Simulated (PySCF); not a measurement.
Al(Me)2(F) (C2H6AlF), SMILES [CH3][Al]([CH3])[F]. Heavy atoms are numbered as in [Al:1]([CH3:2])([CH3:6])[F:10]. Hydrogens are named by the atom that carries them.

Geometry: PBE0-D3(BJ)/def2-SVP. The isomer is the one that the SMILES or the coordinates give; other isomers of the formula were not compared.

Calculation: PBE/def2-TZVP in PySCF.

ESP charges are fitted to the potential on shells at 1.4 to 2.0 van der Waals radii. Atomic charges (e), one atom of each kind:

| atom | ESP fit | IAO | Mulliken | Löwdin | meta-Löwdin |
|---|---|---|---|---|---|
| Al1 | 1.15 | 1.24 | 0.63 | … | 1.05 |
| C2 (CH3) | -0.93 | -0.84 | -0.57 | … | -0.67 |
| H on C2 | 0.19 | 0.16 | 0.14 | … | 0.13 |
| F10 | -0.48 | -0.55 | -0.33 | … | -0.52 |

Task: Complete the blanks. (An estimate is asked for; the answer gives what the named calculation found.)

Result: 
- Al1, Löwdin: 0.14
- C2 (CH3), Löwdin: -0.49
- H on C2, Löwdin: 0.14
- F10, Löwdin: -0.02
